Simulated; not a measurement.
Polarisabilities and homonuclear dispersion coefficients (atomic units). Code: a radial shooting solver on a logarithmic mesh with Libxc functionals. Model: scalar-relativistic Kohn-Sham, LDA (Slater exchange, Perdew-Wang correlation), spin-unpolarised, spherical densities, finite nucleus; Fermi nuclear charge, rms radius of each element as measured or else 0.836 A^(1/3) + 0.57 fm. Response by self-consistent Sternheimer equations with the Hartree and adiabatic LDA kernel, the relativistic mass of each level held fixed and spin-orbit coupling left out. For heavy and open-shell atoms this level of theory can miss by tens of per cent. "Uncoupled" leaves out the induced potential. Quadrupole and octupole values are given only where no p, d or f shell is open.

species	configuration	alpha1 (bohr^3)	alpha1, uncoupled	alpha2 (bohr^5)	alpha3 (bohr^7)	C6	C8	recommended alpha1
Sb3+	[Kr] 4d10 5s2	10.01	18.75	28.14	156.8	47.80	808.2	-
Pa	[Rn] 5f2 6d1 7s2	156.9	3508	-	-	2655	-	154 +/- 20
Ac	[Rn] 6d1 7s2	185.6	381.5	-	-	3388	-	203 +/- 12
Sr	[Kr] 5s2	178.4	326.1	4482	110000	2756	348500	197.2 +/- 0.2
Br	[Ar] 3d10 4s2 4p5	22.28	33.76	-	-	180.4	-	21 +/- 1

Recommended values: Schwerdtfeger and Nagle, table of static dipole polarisabilities (2023 update), measured or computed.

Beside tabulated values, note that spin-unpolarised runs miss the spin-polarisation part of the exchange energy of open shells.

Cost: 5 timed runs behind this took 0.39 to 1.1 s of wall time each (median 0.48 s), on one thread (processor not recorded).
